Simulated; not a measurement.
Correlation energies from several functionals, in hartree. Species: U69+ [Ar] 3d5; Ni24+ [He] 2s2; O6+ [He]. All-electron calculation, non-relativistic Kohn-Sham, PBE, spin-polarised, spherical densities, point nucleus. Program: a radial shooting solver on a logarithmic mesh with Libxc functionals. Every spin shell is full or empty, so the densities are truly spherical. Functionals are evaluated on that one density, not self-consistently.

functional	U69+	Ni24+	O6+
PW92	-3.0801	-0.45361	-0.18909
PZ	-3.0739	-0.45426	-0.18873
Wigner	-1.1981	-0.22034	-0.10849
PBE	-1.2392	-0.11098	-0.047425
PW91	-1.4702	-0.14524	-0.059514
revTPSS	-1.2533	-0.11654	-0.050529
r2SCAN	-1.2573	-0.11934	-0.043569
B95	-1.9521	-0.19768	-0.069729
Tao-Mo	-1.1879	-0.089507	-0.032937

Timing: 3 timed runs behind this took 0.11 to 0.19 s of wall time each, on one thread (processor not recorded).
